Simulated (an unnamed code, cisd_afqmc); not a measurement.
Species: GeHBr, charge 0, singlet. The singlet is the ground state, as in other simple halogermylenes. GeHBr (SMILES [GeH][Br]).
B3LYP-D3(BJ)/def2-TZVP minimum from the unnamed code:
```
Ge
H 1 1.6033
Br 1 2.3663 2 93.42
```

Total energies in cc-pVDZ, 12 correlated electrons, 28 frozen orbitals. Open shells are spin-unrestricted; no spin-orbit coupling. Correlated methods leave the cores frozen (noble-gas shells, and filled d and f shells in the p block). No relativity. The Monte Carlo rows (phaseless AFQMC, CISD trial, step 0.005/hartree) carry one-sigma bars that omit the constraint's bias. Outlying blocks are dropped, and bars are widened where a walk drifts. Over all cases where full CI ran beside it in this data, AFQMC minus full CI had a median of +0.1 mEh and passed +0.4 mEh in a tenth of the cases. In this closed-shell singlet the first-order spin-orbit term vanishes, unlike in a free Br atom. The restricted determinant of HBrGe ([GeH][Br], singlet) is unstable towards broken spin symmetry in at least one set run.

| method | program | energy (Eh) | minus CCSDTQ (mEh) |
|---|---|---|---|
| HF | unnamed code | -4648.32054 | 224.28 |
| MP2 | unnamed code | -4648.50987 | 34.95 |
| CCSD | unnamed code | -4648.53819 | 6.63 |
| CCSD(T) | unnamed code | -4648.54358 | 1.25 |
| CCSDT(Q) | unnamed code | -4648.54484 | -0.02 |
| CCSDTQ | unnamed code | -4648.54482 | 0.00 |
| AFQMC/CISD | cisd_afqmc | -4648.5446 ± 0.0002 | 0.2 ± 0.2 |

Rough core times of the unnamed code's runs on a shared machine: CCSD(T) under 20 s, CCSDT(Q) under 20 s, CCSDTQ 5 min.
